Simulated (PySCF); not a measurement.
C₂H₈FGaS (SMILES S.[CH3][Ga]([CH3])[F]), singlet, at a GFN2-xTB geometry (such geometries of metal compounds can be far from the true shape); CASSCF(8,7)/STO-3G in PySCF.

PySCF was given this input:
```python
from pyscf import gto, scf, mcscf
import numpy

mol = gto.M(
    atom='''
Ga    0.28622399    0.35660660    0.37454027
F     1.62409042   -0.34650262   -0.60738574
C     0.08578130   -0.67002098    2.12076557
H    -0.96264369   -0.85124996    2.36244676
H     0.52961660   -0.11963393    2.95177255
H     0.59979671   -1.63035027    2.03977053
C    -0.23029844    2.18498796   -0.35650642
H    -1.31326120    2.29699958   -0.42988885
H     0.20538703    2.31561309   -1.34950421
H     0.14495248    2.98426253    0.28437573
S    -1.30347276   -1.19857780   -1.21407488
H    -0.56814969   -0.70129548   -2.20431142
H    -0.40278907   -2.14318375   -0.95929475
''',
    basis='sto-3g',
    verbose=4,
)

mf = scf.RHF(mol)
mf.kernel()
mc = mcscf.CASSCF(mf, 7, 8)
mc.fix_spin_(ss=0.0)
mc.kernel()
occ = numpy.linalg.eigvalsh(mc.fcisolver.make_rdm1(mc.ci, mc.ncas, mc.nelecas))[::-1]
ss = mc.fcisolver.spin_square(mc.ci, mc.ncas, mc.nelecas)[0]
print('natural occupations', occ.round(4), ' <S^2>', round(ss, 4))
```

**Question.** Predict the main parts of the log of this PySCF run.

**Answer.** 
```
PySCF version 2.14.0

[INPUT] verbose = 4
[INPUT] num. atoms = 13
[INPUT] num. electrons = 76
[INPUT] charge = 0
[INPUT] spin (= nelec alpha-beta = 2S) = 0
[INPUT] symmetry False subgroup None
[INPUT] Mole.unit = angstrom
[INPUT] Symbol           X                Y                Z      unit          X                Y                Z       unit  Magmom
[...]
nuclear repulsion = 465.707238880099
number of shells = 30
number of NR pGTOs = 150
number of NR cGTOs = 50
basis = sto-3g
ecp = {}

******** <class 'pyscf.scf.hf.RHF'> ********
method = RHF
initial guess = minao
damping factor = 0
level_shift factor = 0
DIIS = <class 'pyscf.scf.diis.CDIIS'>
diis_start_cycle = 1
diis_space = 8
diis_damp = 0
SCF conv_tol = 1e-09
SCF conv_tol_grad = None
SCF max_cycles = 50
direct_scf = True
direct_scf_tol = 1e-13
Set gradient conv threshold to 3.16228e-05
Initial guess from minao.
init E= -2468.66250325525
[...]
cycle= 1 E= -2471.34559238038  delta_E= -2.68  |g|= 0.585  |ddm|= 3.86
[...]
cycle= 2 E= -2471.55543560962  delta_E= -0.21  |g|= 0.126  |ddm|= 1.43
[...]
cycle= 3 E= -2471.56400382888  delta_E= -0.00857  |g|= 0.0354  |ddm|= 0.268
[...]
cycle= 4 E= -2471.56489154518  delta_E= -0.000888  |g|= 0.0121  |ddm|= 0.0901
[...]
cycle= 5 E= -2471.56502212147  delta_E= -0.000131  |g|= 0.00375  |ddm|= 0.0373
[...]
cycle= 6 E= -2471.56504223971  delta_E= -2.01e-05  |g|= 0.00148  |ddm|= 0.0157
[...]
cycle= 7 E= -2471.56504627434  delta_E= -4.03e-06  |g|= 0.000788  |ddm|= 0.00719
[...]
cycle= 8 E= -2471.56504796114  delta_E= -1.69e-06  |g|= 0.000422  |ddm|= 0.0053
[...]
cycle= 9 E= -2471.56504857735  delta_E= -6.16e-07  |g|= 0.000153  |ddm|= 0.00425
[...]
cycle= 10 E= -2471.56504864263  delta_E= -6.53e-08  |g|= 5.66e-05  |ddm|= 0.00139
[...]
cycle= 11 E= -2471.56504864932  delta_E= -6.68e-09  |g|= 2.13e-05  |ddm|= 0.000394
[...]
cycle= 12 E= -2471.56504865022  delta_E= -9.05e-10  |g|= 5.82e-06  |ddm|= 0.000158
[...]
Extra cycle  E= -2471.56504865027  delta_E= -4.18e-11  |g|= 3.8e-06  |ddm|= 1.89e-05
converged SCF energy = -2471.56504865027

******** <class 'pyscf.mcscf.mc1step.CASSCF'> ********
CAS (4e+4e, 7o), ncore = 34, nvir = 9
max_cycle_macro = 50
max_cycle_micro = 4
conv_tol = 1e-07
conv_tol_grad = None
orbital rotation max_stepsize = 0.02
orbital rotation threshold for CI restart = 0.01
augmented hessian ah_max_cycle = 30
augmented hessian ah_conv_tol = 1e-12
augmented hessian ah_linear dependence = 1e-14
augmented hessian ah_level shift = 1e-08
augmented hessian ah_start_tol = 2.5
augmented hessian ah_start_cycle = 3
augmented hessian ah_grad_trust_region = 3
kf_trust_region = 3
kf_interval = 4
ci_response_space = 4
ci_grad_trust_region = 3
with_dep4 0
natorb = False
canonicalization = True
sorting_mo_energy = False
ao2mo_level = 2
internal_rotation = False
******** <class 'pyscf.fci.addons.SpinPenaltyFCISolver'> ********
max. cycles = 50
conv_tol = 1e-08
davidson only = True
linear dependence = 1e-12
level shift = 0.001
max iter space = 12
nroots = 1
pspace_size = 400
spin = None
CASCI E = -2471.57070317680  S^2 = 0.0000000
Set conv_tol_grad to 0.000316228
macro iter   1 ( 21 JK    4 micro), CASSCF E = -2471.57696254405  dE = -6.25936725e-03  S^2 = 0.0000000
               |grad[o]|=0.0369  |grad[c]|=0.0522  |ddm|=0.106  |maxRot[o]|= 0.22
macro iter   2 ( 21 JK    4 micro), CASSCF E = -2471.58318943499  dE = -6.22689094e-03  S^2 = 0.0000000
               |grad[o]|=0.0611  |grad[c]|=0.0255  |ddm|=0.0331  |maxRot[o]|= 0.25
macro iter   3 ( 21 JK    4 micro), CASSCF E = -2471.58548665807  dE = -2.29722308e-03  S^2 = 0.0000000
               |grad[o]|=0.0594  |grad[c]|=0.0111  |ddm|=0.0184  |maxRot[o]|=0.136
macro iter   4 ( 21 JK    4 micro), CASSCF E = -2471.58569300727  dE = -2.06349195e-04  S^2 = 0.0000000
               |grad[o]|=0.0294  |grad[c]|=0.007  |ddm|=0.00364  |maxRot[o]|=0.0704
macro iter   5 ( 21 JK    4 micro), CASSCF E = -2471.58578181411  dE = -8.88068435e-05  S^2 = 0.0000000
               |grad[o]|=0.022  |grad[c]|=0.00861  |ddm|=0.00259  |maxRot[o]|=0.0535
macro iter   6 ( 21 JK    4 micro), CASSCF E = -2471.58583700104  dE = -5.51869289e-05  S^2 = 0.0000000
               |grad[o]|=0.0187  |grad[c]|=0.0147  |ddm|=0.00332  |maxRot[o]|= 0.12
macro iter   7 ( 21 JK    4 micro), CASSCF E = -2471.58591541826  dE = -7.84172234e-05  S^2 = 0.0000000
               |grad[o]|=0.0158  |grad[c]|=0.00856  |ddm|=0.00251  |maxRot[o]|=0.0445
macro iter   8 ( 21 JK    4 micro), CASSCF E = -2471.58589329175  dE =  2.21265141e-05  S^2 = 0.0000000
               |grad[o]|=0.0138  |grad[c]|=0.0153  |ddm|=0.00268  |maxRot[o]|=0.0518
macro iter   9 ( 21 JK    4 micro), CASSCF E = -2471.58598735000  dE = -9.40582545e-05  S^2 = 0.0000000
               |grad[o]|=0.0132  |grad[c]|=0.00547  |ddm|=0.000729  |maxRot[o]|=0.0742
macro iter  10 ( 21 JK    4 micro), CASSCF E = -2471.58611619079  dE = -1.28840792e-04  S^2 = 0.0000000
               |grad[o]|=0.0128  |grad[c]|=0.0078  |ddm|=0.00236  |maxRot[o]|=0.0643
macro iter  11 ( 21 JK    4 micro), CASSCF E = -2471.58626890227  dE = -1.52711470e-04  S^2 = 0.0000000
               |grad[o]|=0.0122  |grad[c]|=0.0026  |ddm|=0.00139  |maxRot[o]|=0.0516
macro iter  12 ( 21 JK    4 micro), CASSCF E = -2471.58650199606  dE = -2.33093790e-04  S^2 = 0.0000000
               |grad[o]|=0.0114  |grad[c]|=0.00366  |ddm|=0.00151  |maxRot[o]|=0.0897
macro iter  13 ( 21 JK    4 micro), CASSCF E = -2471.58703207119  dE = -5.30075136e-04  S^2 = 0.0000000
               |grad[o]|=0.012  |grad[c]|=0.00462  |ddm|=0.00187  |maxRot[o]|=0.126
macro iter  14 ( 21 JK    4 micro), CASSCF E = -2471.58800324390  dE = -9.71172704e-04  S^2 = 0.0000000
               |grad[o]|=0.015  |grad[c]|=0.00627  |ddm|=0.00292  |maxRot[o]|=0.156
macro iter  15 ( 21 JK    4 micro), CASSCF E = -2471.58969950472  dE = -1.69626082e-03  S^2 = 0.0000000
               |grad[o]|=0.0204  |grad[c]|=0.0114  |ddm|=0.00408  |maxRot[o]|=0.215
[...]
               |grad[o]|=0.0115  |grad[c]|=0.00582  |ddm|=0.0039  |maxRot[o]|=0.044
macro iter  22 ( 17 JK    4 micro), CASSCF E = -2471.59534803196  dE = -1.30937895e-03  S^2 = 0.0000000
               |grad[o]|=0.0113  |grad[c]|=0.0122  |ddm|=0.00629  |maxRot[o]|=0.0539
macro iter  23 ( 17 JK    4 micro), CASSCF E = -2471.59672889101  dE = -1.38085905e-03  S^2 = 0.0000000
               |grad[o]|=0.0122  |grad[c]|=0.014  |ddm|=0.00676  |maxRot[o]|=0.0584
macro iter  24 ( 17 JK    4 micro), CASSCF E = -2471.59828340045  dE = -1.55450945e-03  S^2 = 0.0000000
               |grad[o]|=0.0129  |grad[c]|=0.0162  |ddm|=0.00729  |maxRot[o]|=0.0673
macro iter  25 ( 21 JK    4 micro), CASSCF E = -2471.59816838084  dE =  1.15019615e-04  S^2 = 0.0000000
               |grad[o]|=0.0134  |grad[c]|=0.0154  |ddm|=0.00679  |maxRot[o]|=0.0432
macro iter  26 ( 21 JK    4 micro), CASSCF E = -2471.59933777678  dE = -1.16939594e-03  S^2 = 0.0000000
               |grad[o]|=0.0115  |grad[c]|=0.00433  |ddm|=0.00341  |maxRot[o]|=0.0497
macro iter  27 ( 21 JK    4 micro), CASSCF E = -2471.60020709022  dE = -8.69313439e-04  S^2 = 0.0000000
               |grad[o]|=0.0122  |grad[c]|=0.0079  |ddm|=0.00392  |maxRot[o]|=0.0359
macro iter  28 ( 21 JK    4 micro), CASSCF E = -2471.60135445873  dE = -1.14736851e-03  S^2 = 0.0000000
               |grad[o]|=0.0123  |grad[c]|=0.00474  |ddm|=0.00364  |maxRot[o]|=0.0615
macro iter  29 ( 21 JK    4 micro), CASSCF E = -2471.60169372741  dE = -3.39268679e-04  S^2 = 0.0000000
               |grad[o]|=0.0117  |grad[c]|=0.0133  |ddm|=0.00492  |maxRot[o]|=0.036
macro iter  30 ( 21 JK    4 micro), CASSCF E = -2471.60217080132  dE = -4.77073916e-04  S^2 = 0.0000000
               |grad[o]|=0.0109  |grad[c]|=0.0101  |ddm|=0.00396  |maxRot[o]|=0.0329
macro iter  31 ( 21 JK    4 micro), CASSCF E = -2471.60257771590  dE = -4.06914574e-04  S^2 = 0.0000000
               |grad[o]|=0.0103  |grad[c]|=0.0109  |ddm|=0.00377  |maxRot[o]|=0.0337
macro iter  32 ( 21 JK    4 micro), CASSCF E = -2471.60295483474  dE = -3.77118844e-04  S^2 = 0.0000000
               |grad[o]|=0.0098  |grad[c]|=0.0108  |ddm|=0.00356  |maxRot[o]|=0.0353
macro iter  33 ( 21 JK    4 micro), CASSCF E = -2471.60333362342  dE = -3.78788682e-04  S^2 = 0.0000000
               |grad[o]|=0.00938  |grad[c]|=0.0102  |ddm|=0.00323  |maxRot[o]|=0.0375
macro iter  34 ( 21 JK    4 micro), CASSCF E = -2471.60370902164  dE = -3.75398216e-04  S^2 = 0.0000000
               |grad[o]|=0.00901  |grad[c]|=0.00968  |ddm|=0.00311  |maxRot[o]|=0.0394
macro iter  35 (  7 JK    2 micro), CASSCF E = -2471.60490501088  dE = -1.19598924e-03  S^2 = 0.0000000
               |grad[o]|=0.00864  |grad[c]|=0.00697  |ddm|=0.00419  |maxRot[o]|=0.0697
macro iter  36 (  7 JK    2 micro), CASSCF E = -2471.60584141846  dE = -9.36407589e-04  S^2 = 0.0000000
               |grad[o]|=0.00796  |grad[c]|=0.0125  |ddm|=0.0038  |maxRot[o]|=0.0698
macro iter  37 (  7 JK    2 micro), CASSCF E = -2471.60669022682  dE = -8.48808351e-04  S^2 = 0.0000000
               |grad[o]|=0.00734  |grad[c]|=0.0151  |ddm|=0.00509  |maxRot[o]|=0.0698
macro iter  38 (  7 JK    2 micro), CASSCF E = -2471.60746705755  dE = -7.76830731e-04  S^2 = 0.0000000
               |grad[o]|=0.00663  |grad[c]|=0.0179  |ddm|=0.00752  |maxRot[o]|=0.0698
macro iter  39 (  7 JK    2 micro), CASSCF E = -2471.60822707960  dE = -7.60022049e-04  S^2 = 0.0000000
               |grad[o]|=0.0058  |grad[c]|=0.0218  |ddm|=0.0121  |maxRot[o]|=0.0698
macro iter  40 (  7 JK    2 micro), CASSCF E = -2471.60907680931  dE = -8.49729717e-04  S^2 = 0.0000000
               |grad[o]|=0.00486  |grad[c]|=0.024  |ddm|=0.0205  |maxRot[o]|=0.0687
macro iter  41 (  7 JK    2 micro), CASSCF E = -2471.60984683484  dE = -7.70025524e-04  S^2 = 0.0000000
               |grad[o]|=0.00434  |grad[c]|=0.00876  |ddm|=0.015  |maxRot[o]|=0.0697
macro iter  42 (  7 JK    2 micro), CASSCF E = -2471.61074198316  dE = -8.95148326e-04  S^2 = 0.0000000
               |grad[o]|=0.00502  |grad[c]|=0.00419  |ddm|=0.0129  |maxRot[o]|=0.0697
macro iter  43 (  7 JK    2 micro), CASSCF E = -2471.61179621601  dE = -1.05423285e-03  S^2 = 0.0000000
               |grad[o]|=0.00633  |grad[c]|=0.00328  |ddm|=0.0108  |maxRot[o]|=0.0698
macro iter  44 (  7 JK    2 micro), CASSCF E = -2471.61293142389  dE = -1.13520788e-03  S^2 = 0.0000000
               |grad[o]|=0.00749  |grad[c]|=0.00333  |ddm|=0.00877  |maxRot[o]|=0.0698
macro iter  45 (  7 JK    2 micro), CASSCF E = -2471.61404449392  dE = -1.11307004e-03  S^2 = 0.0000000
               |grad[o]|=0.00795  |grad[c]|=0.00385  |ddm|=0.0118  |maxRot[o]|=0.0698
macro iter  46 ( 21 JK    4 micro), CASSCF E = -2471.61643198734  dE = -2.38749341e-03  S^2 = 0.0000000
               |grad[o]|=0.00791  |grad[c]|=0.0425  |ddm|=0.093  |maxRot[o]|=0.204
macro iter  47 ( 21 JK    4 micro), CASSCF E = -2471.62047955097  dE = -4.04756363e-03  S^2 = 0.0000000
               |grad[o]|=0.0204  |grad[c]|=0.0332  |ddm|=0.0562  |maxRot[o]|=0.299
macro iter  48 ( 21 JK    4 micro), CASSCF E = -2471.62090773858  dE = -4.28187605e-04  S^2 = 0.0000000
               |grad[o]|=0.0199  |grad[c]|=0.0125  |ddm|=0.0164  |maxRot[o]|=0.0757
macro iter  49 (  7 JK    2 micro), CASSCF E = -2471.62264889628  dE = -1.74115771e-03  S^2 = 0.0000000
               |grad[o]|=0.0115  |grad[c]|=0.00296  |ddm|=0.0102  |maxRot[o]|=0.0699
macro iter  50 (  7 JK    2 micro), CASSCF E = -2471.62388148884  dE = -1.23259256e-03  S^2 = 0.0000000
               |grad[o]|=0.00867  |grad[c]|=0.00291  |ddm|=0.0125  |maxRot[o]|=0.0699
1-step CASSCF not converged,  50 macro (856 JK 174 micro) steps
CASSCF canonicalization
Density matrix diagonal elements [1.96909163 1.97004454 1.9707722  1.91948704 0.0491417  0.10003071
 0.02143219]
CASSCF energy = -2471.62388148884
CASCI E = -2471.62388148884  E(CI) = -16.6432737688456  S^2 = 0.0000000
natural occupations [1.9881 1.9708 1.9657 1.9345 0.0794 0.0412 0.0204]  <S^2> 0.0
```

Convergence was not reached.
